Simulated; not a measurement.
Consider the substitution at a C–Br bond: `B[SiH2]CBr` + H–F → `B[SiH2]CF` + HBr.

Calculated with an electronic-structure code (gas phase, PBE0-D4/def2-TZVP geometries, no zero-point term in ΔE). CBS: MP2 limit from def2 TZ/QZ plus the TZ coupled-cluster correction, frozen cores. This one scheme is used for every species. DFT in def2-TZVPP. B3LYP here is the variant with VWN-RPA as its local correlation; programs differ in this. For Br outer-core shells are correlated without core-valence functions, which leaves a few kJ/mol of doubt a bond. Scalar relativity is left out up to krypton. One conformer a species, not always the lowest.

`B[SiH2]CBr`:

```xyz
10

B    -0.476   -1.869    0.074
Si   -0.604    0.107   -0.280
C     0.932    1.064    0.245
Br    0.724    2.963   -0.129
H     0.475   -2.392    0.578
H    -1.393   -2.575   -0.228
H    -0.825    0.328   -1.737
H    -1.779    0.655    0.456
H     1.123    0.980    1.314
H     1.823    0.740   -0.292
```

H–F:

```xyz
2

F     0.063    0.023    0.455
H    -0.063   -0.023   -0.455
```

`B[SiH2]CF`:

Cartesian coordinates in Å:
```
B 0.732 1.032 1.373
Si -0.177 -0.512 0.459
C -0.357 -0.251 -1.412
F -0.985 -1.334 -2.018
H 0.898 0.998 2.556
H 1.127 2.001 0.793
H -1.530 -0.708 1.055
H 0.614 -1.753 0.703
H -0.946 0.647 -1.627
H 0.624 -0.120 -1.884
```

HBr:

Z-matrix (Å, degrees):
```
Br
H 1 1.420
```

```csv
level,ΔE (kJ/mol),difference from CCSD(T)/CBS
r2SCAN-D4,43.8,-15.2
B3LYP-D4,42.8,-16.2
ωB97X-V,41.6,-17.4
ωB97M-V,45.1,-13.9
r2SCAN,42.8,-16.2
B3LYP,35.5,-23.5
HF/def2-TZVPP,33.7,-25.3
MP2/def2-TZVPP,67.3,8.3
SCS-MP2/def2-QZVPP,60.4,1.4
CCSD/CBS(def2),56.0,-3.0
CCSD(T)/CBS,59.0,0
```

Largest T1 diagnostic among the species: 0.012.

In def2-TZVPP, CCSD(T) changes the Hartree–Fock value by +20.7 kJ/mol (the triples alone add +3.0 kJ/mol) and MP2 changes it by +33.6 kJ/mol. The D4 term adds +7.3 kJ/mol with B3LYP and +3.8 kJ/mol with PBE0; it sums over pairs of atoms, weighted by their polarisabilities, and B3LYP, whose exchange is more repulsive, gets the larger term. From PBE to PBE0 (25 % exact exchange), in def2-TZVPP and without D4, ΔE moves by +3.9 kJ/mol.

CCSD(T)/CBS has its own doubt, a few kJ/mol and more with outer-core shells, so smaller differences from it don't rank the levels.

Wall-clock times of runs on species here (2 to 10 atoms): B97M-V/def2-TZVPP single point (3 runs), 0.45 to 12 s each on 2 threads; B3LYP-D4/def2-TZVPP single point (4 runs), 0.25 to 4.8 s each on 2 to 4 threads; PBE0-D4/def2-TZVP vibrational analysis (3 runs), 1.2 s to 1.9 min each on 2 threads; wB97X-V/def2-TZVPP single point (4 runs), 0.4 to 9 s each on 2 to 4 threads; PBE0-D4/def2-TZVP relaxation (4 runs), 0.76 to 60 s each on 2 to 4 threads; CCSD(T)/def2-TZVPP single point (4 runs), 0.25 s to 2.3 min each on 2 to 4 threads. They ran on AMD EPYC 7R13 or Arm Neoverse V2 (where recorded). Some hosts were shared with other jobs. The program was a development build.
